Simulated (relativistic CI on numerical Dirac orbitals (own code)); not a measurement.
**Ds⁵²⁺: sensitivity of the levels to the model**

Base calculation: Dirac-Coulomb-Breit CI, separate exchange-only KLI orbitals for each configuration, QED by a radiative potential, unscaled Slater integrals.

CI space (outside the closed core [Ar] 3d10): 4s²4p⁶4d¹⁰4f¹², 4s²4p⁶4d⁹4f¹³, 4s²4p⁶4d¹⁰4f¹¹5s, 4s²4p⁶4d⁸4f¹⁴, 4s²4p⁶4d¹⁰4f¹⁰5s², 4s²4p⁵4d¹⁰4f¹³, 4s²4p⁶4d¹⁰4f¹¹5p, 4s²4p⁶4d¹⁰4f¹⁰5s5p, 4s²4p⁶4d⁹4f¹²5s, 4s²4p⁶4d¹⁰4f¹¹5d, 4s²4p⁶4d⁹4f¹¹5s², 4s²4p⁴4d¹⁰4f¹⁴, 4s²4p⁶4d¹⁰4f¹⁰5s5d, 4s²4p⁶4d¹⁰4f¹⁰5p², 4s²4p⁶4d⁸4f¹³5s, 4s4p⁶4d¹⁰4f¹³, 4s²4p⁶4d¹⁰4f¹¹5f, 4s²4p⁶4d⁹4f¹²5p, 4s²4p⁵4d⁹4f¹⁴, 4s²4p⁶4d¹⁰4f¹¹6s, 4s²4p⁶4d¹⁰4f¹¹5g, 4s²4p⁶4d⁸4f¹³5d, 4s²4p⁵4d¹⁰4f¹¹5s², 4s²4p⁵4d¹⁰4f¹²5s, 4p⁶4d¹⁰4f¹⁴, 4s²4p⁶4d¹⁰4f¹¹6d, 4s4p⁶4d⁹4f¹⁴, 4s²4p⁶4d¹⁰4f¹¹7s, 4s²4p⁴4d¹⁰4f¹³5s, 4s4p⁵4d¹⁰4f¹⁴, 4s²4p⁴4d¹⁰4f¹³5p, 4p⁶4d¹⁰4f¹³5s. Levels of other configurations are missing.

Variants: (1) P86 correlation estimate; (2) Breit term removed; (3) configuration mixing switched off. Shifts of the energy above 4s²4p⁶4d¹⁰4f¹² ³H6, in eV, for the lowest level and the first level of each name with at least 55 % of one term (blank where a level changes its place among those of its configuration and J or its character, or is not in the variant):

| Level | Base | Δ(1) | Δ(2) | Δ(3) |
| --- | --- | --- | --- | --- |
| 4s²4p⁶4d¹⁰4f¹² ³H6 | 0.000 | 0.000 | 0.000 | 0.000 |
| 4s²4p⁶4d¹⁰4f¹² ³F4 | 1.995 | 0.000 | -0.363 | +0.224 |
| 4s²4p⁶4d¹⁰4f¹² ³P0 | 23.156 | 0.000 | -1.034 | +1.079 |
| 4s²4p⁶4d¹⁰4f¹² ³H5 | 33.587 | 0.000 | +0.775 | -0.017 |
| 4s²4p⁶4d¹⁰4f¹² ³F3 | 36.963 | 0.000 | +0.434 | +0.171 |
| 4s²4p⁶4d¹⁰4f¹² ³P2 | 44.071 | 0.000 | +0.373 | +0.376 |
| 4s²4p⁶4d¹⁰4f¹² ¹I6 | 45.620 | 0.000 | +1.148 | +0.016 |
| 4s²4p⁶4d¹⁰4f¹² ³P1 | 48.904 | 0.000 | -0.008 | +0.507 |
| 4s²4p⁶4d¹⁰4f¹² ³H4 | 69.502 | 0.000 | +1.638 | +0.057 |
| 4s²4p⁶4d¹⁰4f¹² ¹S0 | 92.927 | 0.000 | +0.815 | +1.176 |
| 4s²4p⁶4d¹⁰4f¹¹5s ⁵I°8 | 425.115 | +1.561 | -1.946 | +0.549 |
| 4s²4p⁶4d¹⁰4f¹¹5s ³I°7 | 427.968 | +1.561 | -2.047 | +0.679 |
| 4s²4p⁶4d¹⁰4f¹¹5s ³D°3 | 443.017 | +1.561 | -3.053 | +1.457 |
| 4s²4p⁶4d¹⁰4f¹¹5s ⁵I°7 | 458.967 | +1.561 | -1.250 | +0.525 |

At this charge energies of transitions that change n are usually good to better than 1 %, and those within a shell (Δn = 0) to a few per cent.

Ionisation energy from the two ground configurations alone: base 3005.59 eV; P86 correlation estimate 3008 eV; Breit term removed 3006.86 eV.

LS names give the leading component of a level, which can be under half, so a name can repeat, a term be missing and a line seem to break the LS rules.

Cost: 4 timed runs behind this needed 7.3 to 9.2 s of wall time each, on one thread (processor not recorded).
